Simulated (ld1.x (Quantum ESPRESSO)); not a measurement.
## How hard is this P (Z = 15) TM potential?

phosphorus (P), norm-conserving Troullier–Martins (Kleinman–Bylander form), made with ld1.x (Quantum ESPRESSO) 7.5 (PBE, scalar-relativistic). Core [Ne], reference 3s2 3p3. Waves: 3p (bound): rc 1.55 bohr; 3d channel at 0.1 Ry: rc 1.50 bohr; 3s (bound): rc 1.50 bohr. Local part: the s channel. Core correction: a·sin(br)/r model core inside 0.85 bohr.

The pseudo-atom Hamiltonian at the reference potential is diagonalised in spherical Bessel functions j_l(qr) that vanish at 20 bohr, with q² up to the cutoff. All-electron valence levels (Ry): 3p -0.4047, 3s -1.0267.

**Question.** How do the lowest levels (Ry) of each channel move with the cutoff, and are there ghosts?

**Answer.**

| cutoff (Ry) | p #1 | p #2 | d #1 | s #1 | s #2 | f #1 | Σ f·Δε (mRy) |
| --- | --- | --- | --- | --- | --- | --- | --- |
| 8 | -0.4013 | 0.0275 | 0.0641 | -0.9463 | -0.0227 | 0.1143 | 171.3 |
| 15 | -0.4041 | 0.0273 | 0.0639 | -1.0147 | -0.0272 | 0.1143 | 26.1 |
| 21 | -0.4044 | 0.0273 | 0.0638 | -1.0225 | -0.0279 | 0.1143 | 9.5 |
| 35 | -0.4045 | 0.0273 | 0.0637 | -1.0243 | -0.0280 | 0.1143 | 5.4 |
| 45 | -0.4047 | 0.0273 | 0.0637 | -1.0261 | -0.0281 | 0.1143 | 1.4 |
| 60 | -0.4047 | 0.0273 | 0.0636 | -1.0266 | -0.0281 | 0.1143 | 0.3 |
| 400 | -0.4047 | 0.0273 | 0.0636 | -1.0267 | -0.0281 | 0.1143 | 0.0 |

Result: no extra level below or beside the all-electron valence levels (p, d, s, f tested); 10 mRy is reached at 21 Ry and 1 mRy at 50 Ry.

Run time: the run behind this took 1 s on one thread (processor not recorded).
